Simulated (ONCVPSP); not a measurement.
# How hard is this N ONCV potential?

| Quantity | Value |
| --- | --- |
| Element | nitrogen (N) |
| Generator | ONCVPSP 4.0.1 |
| Type | optimised norm-conserving Vanderbilt (ONCV) |
| Functional | LDA (Perdew-Wang 92) |
| Relativity | scalar-relativistic |
| Frozen core | [He] |
| Valence charge | 5 |
| Reference configuration | 2s1.5 2p3.5 |
| Partial waves | 2s: rc 0.80 bohr, ncon 5, nbas 9, qcut 10.3 1/bohr, 2 projectors, debl 2.7 Ha; 2p: rc 1.15 bohr, ncon 4, nbas 8, qcut 8 1/bohr, 2 projectors, debl 2.5 Ha |
| Local potential | polynomial inside 0.75 bohr (lpopt 5, dvloc0 0 Ha) |
| Core correction | Teter function, fcfact 2.5, rcfact 1.35 |

**Question.** For each optimised wave give the share of its norm inside rc, the residual kinetic energy above qcut (Ha) and the cutoffs (Ha) for errors of 10, 1, 0.1 and 0.01 mHa per electron.

**Answer.**

| wave | norm inside rc | residual KE | 10 mHa | 1 mHa | 0.1 mHa | 0.01 mHa |
| --- | --- | --- | --- | --- | --- | --- |
| 2s | 0.178 | 4.2e-04 | 19.2 | 29.4 | 276.9 | 353.3 |
| s projector 2 | 0.094 | 2.8e-03 | 35.8 | 74.9 | 407.9 | 474.8 |
| 2p | 0.417 | 8.1e-04 | 22.8 | 31.3 | 127.7 | 159.1 |
| p projector 2 | 0.088 | 1.5e-03 | 24.6 | 33.7 | 65.1 | 160.9 |

The occupied waves need 31 Ha and 277 Ha for 1 and 0.1 mHa. Note: ghosts flagged at negative energy: s at -252.4 eV; no localised positive-energy state flagged. A true bound ghost makes a file unfit for plane-wave use. 1 of 4 tests not solved or not reliable.

Timing: the ONCVPSP run behind this needed 2.7 s on one thread (processor not recorded).
